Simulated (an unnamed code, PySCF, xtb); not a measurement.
Gas-phase reaction R1 + 2 R2 + 3 R3 → 5 P1 + P2, each structure at its B3LYP-D3(BJ)/def2-SVP stationary point, reached from a drawn start (curvature not checked).
R1: CH4 (SMILES C), charge 0, multiplicity 1.
P1, H2 (SMILES [H][H]) (charge 0, multiplicity 1):
```xyz
2

H      0.0000     0.0000     0.3804
H      0.0000     0.0000    -0.3804
```
R2: H2O (SMILES O), charge 0, multiplicity 1.
R3, SiH4 (SMILES [SiH4]) (charge 0, multiplicity 1):
```xyz
5

Si     0.0000     0.0000     0.0000
H      0.8605     0.8605     0.8605
H     -0.8605    -0.8605     0.8605
H     -0.8605     0.8605    -0.8605
H      0.8605    -0.8605    -0.8605
```
P2, CH10O2Si3 (SMILES C[SiH](O[SiH3])O[SiH3]) (charge 0, multiplicity 1):
```xyz
16

Si    -1.86294    -1.73288     0.45277
O     -1.22814    -0.30986    -0.12082
Si    -0.30883     1.03056     0.21886
C     -0.27771     2.11847    -1.28978
O      1.23024     0.54399     0.60730
Si     2.32284    -0.69575     0.45114
H     -1.95514    -1.70330     1.94243
H     -3.22354    -1.91929    -0.12155
H     -0.99617    -2.87298     0.04166
H     -0.86470     1.72058     1.41188
H      0.12414     1.56506    -2.15366
H      0.35592     3.00362    -1.12059
H     -1.29283     2.46259    -1.54468
H      3.54713    -0.34393     1.21921
H      2.68274    -0.90325    -0.98221
H      1.74698    -1.96343     0.98806
```

```tsv
level	reaction energy (eV)	minus MP2/CBS(cc-pV(T+d)Z, cc-pV(Q+d)Z) + ΔCCSD(T)/cc-pV(T+d)Z
GFN1-xTB	-3.961	-0.810
GFN2-xTB	-2.325	0.826
HF/cc-pV(D+d)Z	-1.969	1.182
HF/cc-pV(T+d)Z	-2.742	0.409
HF/cc-pV(Q+d)Z	-2.747	0.405
SVWN5/def2-TZVPP	-2.834	0.318
PBE/def2-TZVPP	-2.583	0.569
PBE-D3(BJ)/def2-TZVPP	-2.780	0.371
PBE-D4/def2-TZVPP	-2.838	0.314
BLYP/def2-TZVPP	-2.698	0.454
BLYP-D3(BJ)/def2-TZVPP	-3.130	0.022
BLYP-D4/def2-TZVPP	-3.207	-0.055
r2SCAN/def2-TZVPP	-3.149	0.003
r2SCAN-D3(BJ)/def2-TZVPP	-3.224	-0.072
r2SCAN-D4/def2-TZVPP	-3.223	-0.071
B3LYP/def2-TZVPP	-2.739	0.413
B3LYP-D3(BJ)/def2-TZVPP	-3.103	0.048
B3LYP-D4/def2-TZVPP	-3.144	0.008
PBE0/def2-TZVPP	-2.583	0.569
PBE0-D3(BJ)/def2-TZVPP	-2.782	0.370
PBE0-D4/def2-TZVPP	-2.812	0.340
M06-2X/def2-TZVPP	-3.534	-0.383
wB97X-V/def2-TZVPP	-3.016	0.135
wB97M-V/def2-TZVPP	-3.108	0.044
MP2/cc-pV(D+d)Z	-2.715	0.437
MP2/cc-pV(T+d)Z	-3.478	-0.326
MP2/cc-pV(Q+d)Z	-3.486	-0.334
MP2/CBS(cc-pV(T+d)Z, cc-pV(Q+d)Z)	-3.489	-0.337
SCS-MP2/cc-pV(D+d)Z	-2.573	0.578
SCS-MP2/cc-pV(T+d)Z	-3.318	-0.166
SCS-MP2/cc-pV(Q+d)Z	-3.321	-0.169
CCSD/cc-pV(D+d)Z	-2.230	0.921
CCSD/cc-pV(T+d)Z	-3.018	0.134
CCSD(T)/cc-pV(D+d)Z	-2.330	0.822
CCSD(T)/cc-pV(T+d)Z	-3.141	0.011
MP2/CBS(cc-pV(T+d)Z, cc-pV(Q+d)Z) + ΔCCSD(T)/cc-pV(T+d)Z	-3.152	0.000
```

 The comparison column counts from a level with limits of its own.

P less R. No zero-point or thermal terms. One arrangement of each flexible species, with no search for the lowest.

Frozen-core correlation throughout. CBS: X⁻³ extrapolation of the correlation energy, Hartree–Fock from the larger set.

The values were computed with the unnamed code (Gaussian orbitals); PySCF for M06-2X and the D3/D4 terms; xtb for the GFN methods. No computed number here is a measurement.

The unnamed code is an electronic-structure program.
